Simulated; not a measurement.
Values are calculated unless marked as measured or tabulated.
Task: Successive ionisation energies (eV) of one element, from differences of total energies of ions in their ground configurations, starting at charge 0: 5.646, 12.110, 17.921, 31.005, 45.013, 76.490, 88.546, 100.43, 118.16, 131.33, 144.21, 189.57, 207.00, 296.79, 321.37, 346.32, 371.54, 396.83, 432.43, 459.33, 486.55, 514.02. Code: a radial shooting solver on a logarithmic mesh with Libxc functionals. Model: scalar-relativistic Kohn-Sham, r2SCAN, spin-polarised, spherical densities, finite nucleus; open shells are filled with parallel spins first (spin-orbit coupling, left out, can overturn this in heavy ions); meta-GGA in the generalised Kohn-Sham scheme; Fermi nuclear charge, rms radius 5.6995 fm. Which element is it?

Result: Protactinium (Z = 91). The first species listed is Pa in [Rn] 5f2 6d1 7s2, the last Pa21+ in [Xe] 4f14 5d2.

Time and hardware: 23 timed runs behind this took 0.24 to 3.9 s of wall time each (median 0.27 s), on one thread (processor not recorded).
